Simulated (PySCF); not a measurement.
Predicted microwave data (PBE0-D3(BJ)/def2-SVP geometry optimisation, gas phase (PySCF)) for one isomer of C5H5BS:

```
Rotational constants : A = 17153, B = 658.1, C = 636.4 MHz
Dipole components    : |μa| = 0.99 D, |μb| = 0.31 D, |μc| = 0.00 D
Inertial defect      : -3.25 u·Å²
κ                    : -1.00
```

Task: Which structure is it? (One computed conformer of each.)
A. `[S:1]=[CH:2][C:3]1=[CH:4][CH:5]=[CH:6][BH:7]1` with S1–C2–C3–C4 180°
B. `[CH:1]#[C:2][C:3]#[C:4][BH:5][S:6][CH3:7]` with C4–B5–S6–C7 180°
C. `[CH:1]#[C:2][B:3]([C:4]#[CH:5])[S:6][CH3:7]` with C2–B3–S6–C7 0°

Result: B. It is C#CC#CBSC, a near-prolate asymmetric top, point group Cs. The candidates at the same level (rigid rotor, commonest isotopes):

```tsv
SMILES	A (MHz)	B (MHz)	C (MHz)	μa (D)	μb (D)	μc (D)	Δ (u·Å²)	point group	rotor
C#CC#CBSC	17153	658.1	636.4	0.99	0.31	0.00	-3.25	Cs	near-prolate asymmetric top
C#CB(C#C)SC	2643	1751	1060	1.26	0.96	0.01	-3.23	near Cs	asymmetric top
S=CC1=CC=CB1	7270	1221	1045	3.61	1.59	0.00	0.00	Cs	near-prolate asymmetric top
```

`S=CC1=CC=CB1` has B 86 % too high; `C#CB(C#C)SC` has B 166 % too high. In the right answer the mirror of this Cs structure is the ab plane, so μc vanishes by symmetry. No structure here is proved a minimum.

Time and hardware: 3 timed runs behind this (PBE0-D3(BJ)/def2-SVP geometry optimisation; inputs of 12 atoms) took 30 to 56 s of wall time each, on one thread of Arm Neoverse V1 or Arm Neoverse V2. The hosts were shared with other jobs.
